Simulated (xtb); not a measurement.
CdCl$_{2}$, charge +1, doublet, geometry from GFN2-xTB (such geometries of metal compounds can be far from the true shape) (a state made from the parent by changing its charge; the spin is typed, not shown lowest); GFN2-xTB with ALPB(water) (xtb 6.7.1).

Starting point, a job that works:

xtb was given this input:
```
$ xtb mol.xyz --gfn 2 --chrg 1 --uhf 1 --alpb water --json

# file mol.xyz
3

Cd    -0.45611652     0.20968775    -0.35721888
Cl     1.81680333     0.05012491    -0.79008748
Cl    -0.52894491    -0.64218445     1.79870550
```

It converges to -9.29369 Eh.

Edit:
```diff
-$ xtb mol.xyz --gfn 2 --chrg 1 --uhf 1 --alpb water --json
+$ xtb mol.xyz --gfn 2 --chrg 1 --uhf 1 --alpb water --gnf2 --json
```

Task: Predict the outcome of the edited job.

Result: An option is misspelt. The program ignores the option; the run is otherwise unchanged.

Edit:
```diff
-$ xtb mol.xyz --gfn 2 --chrg 1 --uhf 1 --alpb water --json
+$ xtb mol.xyz --gfn 2 --uhf 1 --alpb water --json
+# file .CHRG
+2
+
```

Task: What does the program do after this edit?

Result: A .CHRG file left from another job sets the charge, as no --chrg was typed. The run ends without an error, but with the wrong result: -8.74543 Eh against -9.29369 Eh for the correct input (344.0 kcal/mol). Signs: gap 0.01 eV in place of 3.10 eV; gradient norm 0.009 Eh/bohr in place of 0.003 Eh/bohr.

Edit:
```diff
-Cl     1.81680333     0.05012491    -0.79008748
+CI    1.81680333    0.05012491   -0.79008748
```

Task: Predict the outcome of the edited job.

Result: The element symbol of atom 2 was typed as CI. The program stops before any SCF cycle: `-1- Error: Cannot map symbol to atomic number`.

Edit:
```diff
-Cd    -0.45611652     0.20968775    -0.35721888
-Cl     1.81680333     0.05012491    -0.79008748
-Cl    -0.52894491    -0.64218445     1.79870550
+Cd   -0.86193530    0.39625242   -0.67504585
+Cl    3.43326072    0.09472235   -1.49304895
+Cl   -0.99956101   -1.21355273    3.39906077
```

Task: What does the program do after this edit?

Result: Coordinates in bohr were typed where the program reads ångström. The run ends without an error, but with the wrong result: -9.12257 Eh against -9.29369 Eh for the correct input (107.4 kcal/mol). Signs: gap 0.06 eV in place of 3.10 eV; gradient norm 0.017 Eh/bohr in place of 0.003 Eh/bohr.
